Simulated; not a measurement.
The numbers below are computed, except where a source is named.
Ts, 117 electrons, occupied as [Rn] 5f14 6d10 7s2 7p4.75 6f0.25 (fractional occupations, a model configuration).

Level of theory: Dirac Kohn-Sham, exchange-only LDA, spin-unpolarised, spherical densities, point nucleus; open shells fill j = l - 1/2 first (a radial shooting solver on a logarithmic mesh with Libxc functionals).

Energy parts (hartree):
| part | energy |
|---|---|
| total | -53799.1506 |
| kinetic | 84964.2914 |
| electron-nucleus | -156758.1938 |
| Hartree | 18731.2290 |
| exchange | -736.4772 |

Orbitals (lengths in bohr, moments of r in powers of bohr; <r^-3> diverges for s and p1/2; r(max) is where P^2 peaks):
orbital,occ.,eigenvalue (hartree),r(max),<1/r>,<r^-3>
1s1/2,2,-8046.726,0.004497,222.2,-
2s1/2,2,-1675.067,0.03122,60.52,-
2p1/2,2,-1622.415,0.01966,59.86,-
2p3/2,4,-1101.835,0.03282,30.30,87960
3s1/2,2,-453.2531,0.09112,20.56,-
3p1/2,2,-430.5426,0.08273,20.29,-
3p3/2,4,-303.4518,0.1081,12.42,24440
3d3/2,4,-273.3216,0.08129,12.32,4445
3d5/2,6,-253.2222,0.08724,11.32,2833
4s1/2,2,-132.6851,0.2026,8.575,-
4p1/2,2,-122.0477,0.1974,8.396,-
4p3/2,4,-85.27221,0.2435,5.739,7314
4d3/2,4,-70.46898,0.2294,5.574,1313
4d5/2,6,-64.93000,0.2407,5.213,803.7
4f5/2,6,-45.56175,0.1952,5.008,221.9
4f7/2,8,-43.90796,0.1999,4.874,199.0
5s1/2,2,-36.33754,0.4017,3.939,-
5p1/2,2,-31.59720,0.4051,3.798,-
5p3/2,4,-20.67205,0.4899,2.773,2167
5d3/2,4,-14.29899,0.5025,2.577,357.3
5d5/2,6,-12.83112,0.5251,2.426,213.8
5f5/2,6,-5.19912,0.5522,2.091,46.49
5f7/2,8,-4.86330,0.5638,2.035,41.01
6s1/2,2,-7.59783,0.7808,1.782,-
6p1/2,2,-5.80736,0.8150,1.659,-
6p3/2,4,-3.25345,1.003,1.229,478.8
6d3/2,4,-1.24234,1.150,0.9973,57.72
6d5/2,6,-1.01315,1.216,0.9271,32.65
6f5/2,0.25,-0.00264,50.16,0.02038,0.00001079
6f7/2,0,-0.00264,50.16,0.02038,0.00001079
7s1/2,2,-0.90790,1.674,0.7057,-
7p1/2,2,-0.47159,1.893,0.5892,-
7p3/2,2.75,-0.18918,2.594,0.3971,42.40

The highest occupied level is 6f5/2 at -0.072 eV. The density falls to 0.001 e/bohr^3 at r = 4.82 bohr. Summed over all electrons, <r^2> = 825.5 bohr^2, which gives a Langevin (diamagnetic) susceptibility term of -654 x 10^-6 cm^3/mol.

Cost: the calculation behind this took 0.35 s (wall time) on one thread (processor not recorded).
